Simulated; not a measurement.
PBE against B3LYP (VWN5) for H9N3Si3 (SMILES N1[SiH2]N[SiH2]N[SiH2]1), multiplicity 1. Each level is taken at its own relaxed geometries (where no basis is named, def2-TZVP; DFT functionals carry a dispersion term only where D3 is named).

The structure compared is the lowest at B3LYP (VWN5) among those that both levels reach and that pass the checks made (modes over 15 cm⁻¹, clear bonding, no singlet with degenerate open orbitals and, where defined, T1 under 0.022 for singlets or 0.03 for open shells and <S²> within 0.1 of the pure value). Its geometry at B3LYP (VWN5):

```xyz
15

Si     1.7962    -0.0170    -0.1763
N      0.8576    -1.4056     0.2393
Si    -0.8589    -1.4908    -0.0086
N     -1.5995     0.0081     0.4598
Si    -0.9233     1.5488     0.0713
N      0.6443     1.2120    -0.5902
H      2.6770     0.3136     0.9750
H      2.6726    -0.1808    -1.3651
H      1.2682    -2.0850     0.8634
H     -1.4107    -2.5808     0.8316
H     -1.1480    -1.7716    -1.4338
H     -2.3045    -0.0311     1.1819
H     -1.6567     2.3149    -0.9695
H     -0.9160     2.3808     1.3037
H      0.9017     1.7846    -1.3826
```
Charge 0, spin multiplicity 1.

| quantity | PBE | B3LYP (VWN5) | PBE − B3LYP (VWN5) |
|---|---|---|---|
| mean N–H bond (Å) | 1.018 | 1.010 | +0.007 |
| mean N–Si bond (Å) | 1.742 | 1.733 | +0.009 |
| mean Si–H bond (Å) | 1.498 | 1.485 | +0.013 |
| highest mode (cm⁻¹) | 3518 | 3585 | -67 |
| harmonic zero-point energy (kcal/mol) | 61.96 | 63.92 | -1.96 |

The ab initio and DFT runs are restricted. Only some starts were tried; other isomers or loose complexes may lie lower. Modes are matched by rank, not by symmetry. 

B3LYP (VWN5) is itself an approximate functional, so these are differences between two approximations. Differences are taken before rounding.
Bonds are judged by distance (1.2 times the sum of covalent radii, 1.32 for bridging hydrogen, 1.5 where pieces are held stiffly; atoms across a flat four-ring of two O, N, S or halogen bridges, and doubly bridged s-block atoms, are not joined).
